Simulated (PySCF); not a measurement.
## Computed structure and properties of [Lu(NCS)2]+

System: [Lu(NCS)2]+ (singlet in the valence; each metal's 4f electrons, 14 of them, lie in its core potential, out of spins and levels); start: template (C2v). Method: PySCF 2.14.0, RKS PBE0, Lu lcecp-1-SVP with ECP60, N def2-SVP, C def2-SVP, S def2-SVP; non-relativistic Hamiltonian with scalar-relativistic core potentials where named; density fitting; no spin-orbit coupling.

Input of the relaxation:

```python
mol = gto.M(atom='''
Lu    -0.00000     0.00000    -0.66176
N      2.07550    -0.00000     0.26704
C      3.16170    -0.00000     0.75314
S      4.63120    -0.00000     1.41084
N     -2.07550     0.00000     0.26704
C     -3.16170     0.00000     0.75314
S     -4.63120     0.00000     1.41084''',
    basis={'Lu': 'lcecp-1-SVP', 'N': 'def2-SVP', 'C': 'def2-SVP', 'S': 'def2-SVP'},
    ecp={'Lu': 'lcecp-1-SVP'},
    charge=1, spin=0)
mf = dft.RKS(mol, xc='PBE0')
mf.grids.atom_grid = (50, 194)  # f atoms: unpruned, at least (60, 302)
mf = mf.density_fit()  # fitting sets: Lu AutoAux, N def2-universal-JKFIT, C def2-universal-JKFIT, S def2-universal-JKFIT
mf.conv_tol = 1e-08; mf.max_cycle = 55
mf.kernel(dm0)  # dm0: converged density of the start geometry
# quasi-Newton relaxation in Cartesian coordinates to a largest gradient under 0.00045 Eh/bohr, steps kept in the point group
```

Run from Python with OMP_NUM_THREADS=2; the lines above give its settings. Where DIIS fails, smearing, a level shift and second-order steps follow.
It took 100 s on 2 threads of INTEL(R) XEON(R) PLATINUM 8581C CPU @ 2.10GHz (Emerald Rapids), on a shared host, from the converged density of the start.

Course of the relaxation:

```csv
step,energy above end (eV),largest force component within the symmetry (eV/Å)
0,1.1676,4.804
1,0.4622,2.056
2,0.1359,1.236
3,0.1049,0.308
4,0.0814,0.424
5,0.0383,0.523
6,0.0209,0.239
7,0.0160,0.174
10,0.0051,0.246
11,0.0021,0.277
12,0.0011,0.179
13,0.0001,0.046
14,0.0001,0.035
15,0.0000,0.011
```
(The steps between are left out.)

Relaxed geometry (C2v):

```xyz
7

Lu    0.0000    0.0000   -1.0724
N     1.7047    0.0000    0.0248
C     2.6388    0.0000    0.8116
S     3.8364    0.0000    1.8000
N    -1.7047    0.0000    0.0248
C    -2.6388    0.0000    0.8116
S    -3.8364    0.0000    1.8000
```

| contact | Å |
| --- | --- |
| Lu1–N2 (NCS) | 2.027 |
| Lu1–N5 (NCS) | 2.027 |

On the finer grid (75, 302):

* HOMO: -11.14 eV
* LUMO: -7.58 eV
* Dipole about the centre of mass: 6.12 D
* Set of Mulliken populations of Lu1 outside the core potential: s 2.24, p 6.20, d 1.13, f 0.05
* D3(BJ) dispersion energy (not in the energies): -0.197 eV

| atom | Mulliken (e) | Löwdin (e) | spin (e) |
| --- | --- | --- | --- |
| Lu1 | 1.38 | 1.10 | 0.00 |
| N2 | -0.32 | -0.24 | 0.00 |
| C3 | 0.08 | -0.06 | 0.00 |
| S4 | 0.05 | 0.25 | 0.00 |
| N5 | -0.32 | -0.24 | 0.00 |
| C6 | 0.08 | -0.06 | 0.00 |
| S7 | 0.05 | 0.25 | 0.00 |

The 4f levels lie in the core potential and are missing.

On the grid (50, 194), as all that follows. Harmonic modes: a minimum within the noise of the softest modes; lowest 26 cm⁻¹ (negative: unstable), highest 2063 cm⁻¹, zero-point energy 0.590 eV.

Taking off one NCS (charge -1, singlet; the rest: singlet) in vacuum, both parts rigid, costs 13.50 eV; the small basis without counterpoise inflates it. Most of it is the attraction of opposite charges; other ways to part are cheaper, and one spin state was tried for the rest.

Rigid scan of NCS along the line from its metal:

```json
{"distance to N2 (Å)": "1.73", "energy (eV)": "1.535"}
{"distance to N2 (Å)": "1.83", "energy (eV)": "0.587"}
{"distance to N2 (Å)": "1.93", "energy (eV)": "0.127"}
{"distance to N2 (Å)": "2.03", "energy (eV)": "0.000"}
{"distance to N2 (Å)": "2.13", "energy (eV)": "0.096"}
{"distance to N2 (Å)": "2.23", "energy (eV)": "0.335"}
{"distance to N2 (Å)": "2.43", "energy (eV)": "1.042"}
{"distance to N2 (Å)": "2.73", "energy (eV)": "2.239"}
{"distance to N2 (Å)": "3.13", "energy (eV)": "3.491"}
{"distance to N2 (Å)": "3.63", "energy (eV)": "4.361"}
```

One start shape was tried, so this needn't be the lowest isomer.

An lcecp potential fixes the number of 4f electrons, so in runs with it no electron can move into or out of that shell.
